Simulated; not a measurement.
Reaction (redistribution): `C[SiH2]CB(F)F` + `CBCC` → `CBC[SiH2]C` + `CCB(F)F`

Program: an electronic-structure code. Geometries: PBE0-D4/def2-TZVP. ΔE: electronic, gas phase. CCSD(T)/CBS adds triple-zeta CCSD(T) − MP2 to the extrapolated MP2 energy (def2 sets, frozen cores). DFT in def2-TZVPP. Each species was taken in one conformer, which may not be the lowest.

```
             level  ΔE (eV)
           ωB97X-V    -0.06
SCS-MP2/def2-TZVPP    -0.07
```

(1) What does CCSD(T)/CBS give? (Estimate.)

Largest T1 diagnostic among the species: 0.012.

Answers

(1) The program gave: -0.07 eV. The listed levels differ from it by 0.01, 0.00 eV.

CCSD(T)/CBS has its own doubt, a few kJ/mol and more with outer-core shells, so smaller differences from it don't rank the levels.

Wall-clock times of runs on species here: CCSD(T)/def2-TZVPP single point (4 runs), 7.5 s to 11 min each. They ran on 2 to 4 threads of AMD EPYC 7R13 or Arm Neoverse V1 (where recorded), plus one NVIDIA H100 GPU for one of the runs. Some shared hosts and GPUs; development build.
